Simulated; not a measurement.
A set of 12 reactions (ligand exchange), with CCSD(T)/CBS values in kJ/mol:

```csv
reaction,ΔE
`C[BH][GeH2][Cl]` + HCl → `[Cl][GeH2][Cl]` + `BC`,-65.4
`FBF` + `N=CO` → `O/C=N/BF` + H–F,69.8
`C[SiH2]C[SiH2]F` + `C#CSS` → `C#CSS[SiH2]C` + `C[SiH2]F`,-59.3
`FB(Cl)[SeH]` + CH₃SH → `CSB(F)Cl` + H₂Se,-13.7
`C[SiH](Cl)N[SiH2]Cl` + `CO[SiH2]N` → `CO[SiH2]N[SiH2]Cl` + `C[SiH](N)Cl`,-3.4
`[CH3][GeH2][BH][AlH2]` + CH₃NH₂ → `C[NH][GeH2][CH3]` + `[BH2][AlH2]`,2.4
`[SiH3]OC[SiH2]Cl` + `C[NH][GeH2][Cl]` → `C[N]([SiH2]Cl)[GeH2][Cl]` + `CO[SiH3]`,-81.2
`C=[CH][InH2]` + `C[SeH]` → `C[Se][InH2]` + `C=C`,-134.1
`CO[SiH2]S[SiH3]` + `[OH][In]([Cl])[Cl]` → `[SiH3][O][In]([Cl])[Cl]` + `CO[SiH2]S`,-30.6
`[SiH3]OC[SiH2]Cl` + `N[SiH2]O[SiH3]` → `[SiH3]N[SiH2]O[SiH3]` + `OC[SiH2]Cl`,31.1
`CC[SiH2]C#N` + H–F → `CC[SiH2]F` + `C#N`,-86.8
`[CH3][AlH][Te][SiH3]` + NH₃ → `N[SiH3]` + `[CH3][AlH][TeH]`,24.5
```

Isolated molecules relaxed with PBE0-D4/def2-TZVP; ΔE leaves out vibrations. CCSD(T)/CBS adds triple-zeta CCSD(T) − MP2 to the extrapolated MP2 energy (def2 sets, frozen cores). This one scheme is used for every species. DFT in def2-TZVPP. B3LYP here is the variant with VWN-RPA as its local correlation; programs differ in this. def2 core potentials past Kr. For Ge, In, Se, Te outer-core shells are correlated without core-valence functions, which leaves a few kJ/mol of doubt a bond. Scalar relativity is left out up to krypton. Each species was taken in one conformer, which may not be the lowest.

Q: Give the mean, mean absolute and largest difference (level minus CCSD(T)/CBS, kJ/mol) for: PBE-D4, PBE0-D4, B3LYP-D4, ωB97X-V, B2PLYP, PBE, r2SCAN, PBE0, HF/def2-TZVPP, CCSD/def2-TZVPP, CCSD(T)/def2-TZVPP, HF/CBS(def2), MP2/CBS(def2), CCSD/CBS(def2). (Best estimate.)

A: The calculation gave: 
| level | mean | mean absolute | largest |
| --- | --- | --- | --- |
| PBE-D4 | 3.4 | 7.0 | 21.0 |
| PBE0-D4 | 2.0 | 4.5 | 13.9 |
| B3LYP-D4 | -1.4 | 2.3 | -5.1 |
| ωB97X-V | -0.4 | 3.7 | 6.5 |
| B2PLYP | -1.9 | 4.3 | -9.8 |
| PBE | 3.3 | 5.5 | 16.1 |
| r2SCAN | -0.2 | 3.1 | 6.2 |
| PBE0 | 1.8 | 3.6 | 10.7 |
| HF/def2-TZVPP | -6.4 | 12.7 | -28.3 |
| CCSD/def2-TZVPP | -0.4 | 4.2 | -8.9 |
| CCSD(T)/def2-TZVPP | 0.2 | 2.6 | 8.2 |
| HF/CBS(def2) | -6.9 | 13.3 | -30.0 |
| MP2/CBS(def2) | -1.1 | 3.7 | 6.5 |
| CCSD/CBS(def2) | -0.6 | 1.9 | -4.7 |

The largest T1 diagnostic in the set is 0.015, for `O/C=N/BF` (customary mark 0.02).

CCSD(T)/CBS is a level of theory with its own doubt, and the functionals carry their triple-zeta basis error, so these figures describe this set and don't rank the functionals.

Wall times of runs on species here (2 to 14 atoms): PBE-D4/def2-TZVPP single point (46 runs), 0.2 to 10 s each on 2 to 4 threads, plus one NVIDIA H100 GPU for 5 of the runs; B3LYP-D4/def2-TZVPP single point (46 runs), 0.25 to 21 s each on 2 to 4 threads, plus one NVIDIA H100 GPU for 5 of the runs; CCSD(T)/def2-TZVPP single point (46 runs), 0.25 s to 15 min each on 2 to 4 threads, plus one NVIDIA H100 GPU for 11 of the runs; PBE0-D4/def2-TZVP vibrational analysis (35 runs), 1.2 s to 7.5 min each on 2 to 4 threads, plus one NVIDIA H100 GPU for 3 of the runs. They ran on various AMD EPYC, Arm Neoverse and Intel Xeon processors (where recorded). Some hosts and some GPUs were shared with other jobs. The program was a development build.
